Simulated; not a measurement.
Au(NCMe)(OH) (C2H4AuNO). The state is a triplet with charge 0. Geometry PBE0-D4/def2-SVP, that of the neutral singlet; atoms count from 1.

| atom | x (Å) | y (Å) | z (Å) |
| --- | --- | --- | --- |
| Au1 | -0.9242 | 1.3004 | 1.5833 |
| N2 | -0.1791 | 0.1799 | 0.1572 |
| C3 | 0.2701 | -0.4779 | -0.6777 |
| C4 | 0.8324 | -1.3019 | -1.7257 |
| H5 | 0.2632 | -1.1630 | -2.6564 |
| H6 | 0.7898 | -2.3623 | -1.4367 |
| H7 | 1.8808 | -1.0213 | -1.9043 |
| O8 | -1.7362 | 2.4361 | 2.9308 |
| H9 | -1.1968 | 2.4100 | 3.7295 |

In the def2 sets Au takes a core potential; there is no spin–orbit coupling. At PBE0-D4/def2-TZVP a singlet of charge 0 lies 4.72 eV below the triplet at the same geometry.

(1) Estimate the Mulliken populations from the PBE0/def2-TZVP orbitals of the program.

(2) Where does the spin sit?

(3) And the Mayer bond orders between heavy atoms (over 0.3)?

Results:

(1) 
```
atom  charge (e)  spin (α − β)  d electrons
 Au1        0.03          0.82         9.27
  N2       -0.20          0.12            –
  C3       -0.05          0.38            –
  C4       -0.25         -0.05            –
  H5        0.16          0.03            –
  H6        0.16          0.01            –
  H7        0.15          0.04            –
  O8       -0.34          0.64            –
  H9        0.35          0.01            –
```
Mulliken values depend strongly on the basis.

(2) Summed by element: Au 0.82, N 0.12, C 0.33, H 0.09, O 0.64, of 2 unpaired in all. Largest on single atoms: Au1 0.82, O8 0.64, C3 0.38.

(3) Au1–N2 0.88 (1.96 Å); Au1–O8 0.88 (1.94 Å); N2–C3 2.29 (1.15 Å); C3–C4 1.03 (1.45 Å).
